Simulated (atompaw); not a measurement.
**Pseudopotential generation for uranium (U): PAW (atompaw), PBE, scalar-relativistic.**

atompaw 4.2.0.5 was run on this input:

```
U 92
GGA-PBE scalarrelativistic loggrid 2001 logderivrange -6 5 276
7 7 6 5 0 0
7 1 0
6 2 1
5 3 3
0 0 0
c
c
c
c
c
v
v
c
c
c
c
v
v
c
c
c
v
c
v
3
3.00 2.85 2.80 2.30
n
n
y
4.65
n
y
0.4
n
custom polynom2 7 10 vanderbiltortho sinc
4 0 troulliermartins
1.95
3.00
2.10
3.00
3.00
3.00
1.85
3.00
PWSCFOUT
UPFDX 0.0125d0 UPFXMIN -7.d0 UPFZMESH 92.d0
END
```

Command:

```bash
atompaw < U.input > U.log
```

Resulting log (summary file):

```
Completed calculations for U (AE)

 Exchange-correlation type: GGA, Perdew-Burke-Ernzerhof

 Radial integration grid is logarithmic
 r0 =   7.5405733E-05 h =   6.9373274E-03   n =      2001 rmax =   8.0000000E+01

 Scalar relativistic calculation

 AEatom converged in  37 iterations
   nz     =  92.00
   delta  =       9.072340778462E-15

 All Electron Orbital energies:
  n  l      occupancy      energy
  1  0      2.0000000E+00 -8.5339957E+03
  2  0      2.0000000E+00 -1.5956244E+03
  3  0      2.0000000E+00 -4.0286575E+02
  4  0      2.0000000E+00 -1.0266815E+02
  5  0      2.0000000E+00 -2.2805928E+01
  6  0      2.0000000E+00 -3.5175556E+00
  7  0      2.0000000E+00 -3.1118358E-01
  2  1      6.0000000E+00 -1.3246348E+03
  3  1      6.0000000E+00 -3.2768276E+02
  4  1      6.0000000E+00 -7.8123817E+01
  5  1      6.0000000E+00 -1.5230182E+01
  6  1      6.0000000E+00 -1.7080383E+00
  7  1      0.0000000E+00 -8.4466345E-02
  3  2      1.0000000E+01 -2.6270828E+02
  4  2      1.0000000E+01 -5.3499264E+01
  5  2      1.0000000E+01 -7.2747928E+00
  6  2      1.0000000E+00 -1.7093064E-01
  4  3      1.4000000E+01 -2.7398773E+01
  5  3      3.0000000E+00 -2.4562561E-01

 Total energy
   Total                    :   -55958.12614840839524

 ---
 Completed calculations for U (SC)

 Exchange-correlation type: GGA, Perdew-Burke-Ernzerhof

 Radial integration grid is logarithmic
 r0 =   7.5405733E-05 h =   6.9373274E-03   n =      2001 rmax =   8.0000000E+01

 Scalar relativistic calculation

 SCatom converged in   4 iterations
   nz     =  92.00
   delta  =       5.100548144687E-14

 Valence Electron Orbital energies:
  n  l      occupancy      energy
   6  0      2.0000000E+00 -3.5175556E+00
   7  0      2.0000000E+00 -3.1118357E-01
   6  1      6.0000000E+00 -1.7080383E+00
   7  1      0.0000000E+00 -8.4466349E-02
   6  2      1.0000000E+00 -1.7093064E-01
   5  3      3.0000000E+00 -2.4562560E-01

 Total energy
   Total                    :   -55958.12614833946282
   Valence                  :    -1027.86674144863969

 PAW parameters:
       lmax =            3
         rc =    3.0061092232255393
        irc =         1528
   rc_shape =    2.8636129180457006
    rc_vloc =    2.8046297943249847
    rc_core =    2.3094759047747710
   Vloc: Norm-conserving Troullier-Martins with l= 4;e=   0.0000E+00
   Projector type: improved polynomial pseudization + Vanderbilt ortho.
   Sinc^2 compensation charge shape zeroed at   2.8636E+00

 Number of basis functions     8
 No.   n  nodes  l      Energy         Cp coeff         Occ
  1    6    5    0   -0.3517556E+01  0.4122739E+00  0.2000000E+01
  2    7    6    0   -0.3111836E+00  0.4083656E+01  0.2000000E+01
  3    6    4    1   -0.1708038E+01  0.5658396E+00  0.6000000E+01
  4    7    5    1   -0.8446635E-01  0.3726448E+02  0.0000000E+00
  5    6    3    2   -0.1709306E+00  0.2252622E+02  0.1000000E+01
  6  999    4    2    0.4650000E+01  0.2756733E-01  0.0000000E+00
  7    5    1    3   -0.2456256E+00 -0.1453783E+01  0.3000000E+01
  8  999    2    3    0.4000000E+00  0.3286298E+01  0.0000000E+00

 Eigenvalues of overlap operator (in the basis of projectors):
    1        1.86406778E-01
    2        3.63953208E-01
    3        6.22928567E-01
    4        9.26487030E-01
    5        6.06795405E+01
    6        4.90120413E+02
    7        2.80047997E+03
    8        1.98432047E+05

 Orbital leakage outside PAW augmentation regions
   orb  is_core?  %out_of_sphere
   1 0    T           0.00
   2 0    T           0.00
   3 0    T           0.00
   4 0    T           0.00
   5 0    T           0.00
   6 0    F           0.54
   7 0    F          78.19
   2 1    T           0.00
   3 1    T           0.00
   4 1    T           0.00
   5 1    T           0.00
   6 1    F           4.39
   7 1    F          95.53
   3 2    T           0.00
   4 2    T           0.00
   5 2    T           0.00
   6 2    F          49.73
   4 3    T           0.00
   5 3    F           4.75

 Summary of PAW energies
   Total valence energy     :  -1027.86674041711353
   Smooth energy            :     -4.16104510187867
   One center               :  -1023.70569531523483
   Smooth kinetic           :     28.07679800804331
   Vloc energy              :    -23.06836240683815
   Smooth exch-corr         :    -13.99723270756453
   One-center xc            :   -929.68178432049638
```

The run took about 10 s on one core of a shared server CPU.
